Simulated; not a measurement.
Species: the astatine ion At3+. Configuration: [Hg] 6p(up 1, down 1) (spins set by hand, not the high-spin state).

Calculated with a radial shooting solver on a logarithmic mesh with Libxc functionals: scalar-relativistic Kohn-Sham, PBE, spin-polarised, spherical densities, finite nucleus; Fermi nuclear charge, rms radius 5.5391 fm.

Energy parts (eV):
| part | energy |
|---|---|
| total | -621993.76 |
| kinetic | 710087.91 |
| electron-nucleus | -1555629.09 |
| Hartree | 234706.44 |
| exchange-correlation | -11159.02 |

Orbitals (lengths in bohr, moments of r in powers of bohr; <r^-3> diverges for s and p1/2):
\begin{tabular}{lrrrrrr}
orbital & occ. & eigenvalue (eV) & <r^-3> & <1/r> & <r> & <r^4> \\ \hline
1s & 2 & -95887.86 & - & 107.2 & 0.01529 & 2.954e-07 \\
2s & 2 & -17410.28 & - & 25.21 & 0.06431 & 0.00004198 \\
2p & 6 & -14818.53 & 34170 & 21.86 & 0.05883 & 0.00003569 \\
3s & 2 & -4271.119 & - & 9.337 & 0.1659 & 0.001496 \\
3p & 6 & -3535.392 & 8038 & 8.373 & 0.1685 & 0.001698 \\
3d & 10 & -2817.594 & 952.5 & 7.834 & 0.1528 & 0.001304 \\
4s & 2 & -1029.178 & - & 4.040 & 0.3633 & 0.03184 \\
4p & 6 & -788.1045 & 2018 & 3.612 & 0.3884 & 0.04307 \\
4d & 10 & -519.1577 & 213.7 & 3.255 & 0.4063 & 0.05652 \\
4f & 14 & -224.9422 & 45.01 & 2.883 & 0.4176 & 0.08077 \\
5s & 2 & -216.6036 & - & 1.741 & 0.7886 & 0.6884 \\
5p & 6 & -147.0561 & 409.6 & 1.499 & 0.8942 & 1.180 \\
5d & 10 & -69.6247 & 31.26 & 1.177 & 1.113 & 3.194 \\
6s & 2 & -47.2564 & - & 0.6990 & 1.848 & 20.87 \\
6p & 2 & -32.3071 & 57.60 & 0.5628 & 2.257 & 47.33 \\
\end{tabular}

The highest occupied level is 6p at -32.307 eV. The electron density at the nucleus is 3.807e+06 e/bohr^3 (large components only). Summed over all electrons, <r^2> = 46.68 bohr^2, which gives a Langevin (diamagnetic) susceptibility term of -37 x 10^-6 cm^3/mol.

The run behind this took 0.24 s on one thread (processor not recorded).
